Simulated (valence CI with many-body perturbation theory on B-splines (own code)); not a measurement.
Results of a calculation; reference values are marked as such.
**Lr81+: what the settings do**

Level of theory: valence CI with perturbative core correlation (CI+MBPT): four valence electrons over a frozen Dirac-Fock core [Ar], radial functions for each j: 6 s, 6 p, 5 d, 5 f, 1 g, with the one-electron correlation potential Σ1, the two-electron term Σ2, the three-electron term Σ3, Breit, model QED; selected CI, second order for the rest, scaled by the run's own slope (own B-spline code, finite nucleus).

No measured spectrum was set against this ion. As an estimate, large intervals hold to a few tenths of a per cent, small ones and those within an open d or f shell to about a per cent. Only levels of the ground parity were solved; by the run's estimate the other parity begins above the list, which can be wrong where configurations are misplaced.

The reference run has the lowest level (3d3/2^4) J=0 and an ionisation energy of 11476.5 eV. Its largest variational space holds 5012 state functions.

Levels are named by their leading jj configuration (3d3/2^4 stands for four electrons in 3d with j = 3/2), which in mixed levels can hold well under half, so a name can repeat and another be missing.

Changed runs:
A. size limit of the variational space 10000 → 1500; three-electron term on → off
B. three-electron term on → off
C. size limit of the variational space 10000 → 6000; averaging of valence orbitals over low configurations on → off
D. scale of Σ1 1 → 0 (bad on purpose)

Excitation energies of the reference run in cm⁻¹, and shifts in cm⁻¹:

```
                 Level  Reference      A      B       C      D
   (3d3/2^3 3d5/2) J=1    2657450  -1219  -1217     +77  -6197
   (3d3/2^3 3d5/2) J=4    2778470    +25    +29     +50  -6204
   (3d3/2^3 3d5/2) J=2    2852660  -1487  -1483     +19  -6249
   (3d3/2^3 3d5/2) J=3    2886470   -616   -612     +17  -6250
Ionisation energy (eV)    11476.5  -0.19  -0.19  +0.025   -2.9
```

Cost: 5 timed runs behind this needed 21 to 24 s of wall time each (median 24 s), on one thread of Arm Neoverse N1. The hosts were shared, so the times are rough.
